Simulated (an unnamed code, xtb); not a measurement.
Molecule: InF2, net charge 1, singlet state. SMILES: [In+]([F])[F]

Atoms: In1, F2, F3. Bonds: In1-F2, In1-F3.

Optimised bond lengths (Å) and angles (degrees) at several levels: GFN1-xTB with xtb; GFN2-xTB with xtb; SVWN5/def2-TZVP with the unnamed code; wB97X-V/def2-TZVP with the unnamed code; MP2/def2-TZVP with the unnamed code. The MP2 run has a frozen core that includes the In 4d shell, so only the eight highest occupied orbitals are correlated.

| coordinate | GFN1-xTB | GFN2-xTB | SVWN5/def2-TZVP | wB97X-V/def2-TZVP | MP2/def2-TZVP |
|---|---|---|---|---|---|
| In1-F2 | 1.836 | 2.027 | 1.833 | 1.842 | 1.867 |
| F2-In1-F3 | 180.0 | 180.0 | 180.0 | 180.0 | 180.0 |
